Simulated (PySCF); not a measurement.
Compound: C6H10O.
Numbering: `[CH2:1]=[C:2]([CH3:3])[C@@H:4]1[CH2:5][CH2:6][O:7]1`

Cartesian coordinates in Å at the GFN2-xTB level; atoms count from 1:
```xyz
17
C6H10O angstrom
C     -1.009    1.690   -0.379
C     -0.922    0.374   -0.297
C     -2.062   -0.518    0.092
C      0.362   -0.356   -0.580
C      1.133   -0.848    0.661
C      2.247    0.068    0.153
O      1.463    0.475   -0.968
H     -0.160    2.281   -0.674
H     -1.927    2.214   -0.172
H     -2.943    0.069    0.334
H     -1.794   -1.126    0.955
H     -2.305   -1.195   -0.727
H      0.185   -1.138   -1.331
H      1.370   -1.908    0.675
H      0.694   -0.550    1.609
H      2.496    0.913    0.802
H      3.166   -0.434   -0.162
```

NICS = −σ at a ghost point: NICS(0) at the centroid of the ring atoms, NICS(1) 1 Å to either side along the normal of their mean plane, zz for the tensor component along that normal. Level: GIAO PBE0/pcSseg-1 (PySCF, non-relativistic, gas phase) on the GFN2-xTB geometry, one conformer.

Ring bond lengths (Å), with Mayer bond orders in brackets: C4–C5 1.541 (1.01), C5–C6 1.529 (1.05), C6–O7 1.427 (0.93), O7–C4 1.433 (0.94).

Question: Give the NICS values of each ring in ppm.

Answer: 
```json
{"ring": "C4–C5–C6–O7", "type": "4-membered ring with O; formal bonds all single", "NICS(0)": "0.3", "NICS(1), two faces": "1.1 / 1.9", "NICS(1)zz, two faces": "5.2 / 4.0", "rms pucker (Å)": "0.00", "centre to ring atoms, mean (Å)": "1.05"}
```

Question: What do they say, and how far can they be read as aromaticity?

Answer: 
- C4–C5–C6–O7: mean NICS(1)zz 4.6 ppm, deshielded. C4, C5, C6 have four or more neighbours, so the value isn't read as a sign of a π ring current.

Run time: the PBE0/pcSseg-1 NMR shielding run behind this (17 atoms in its input) needed 16 s of wall time on one thread of Intel Xeon 6975P-C, with a peak memory of 0.76 GiB. The machine was shared, so the time is rough.
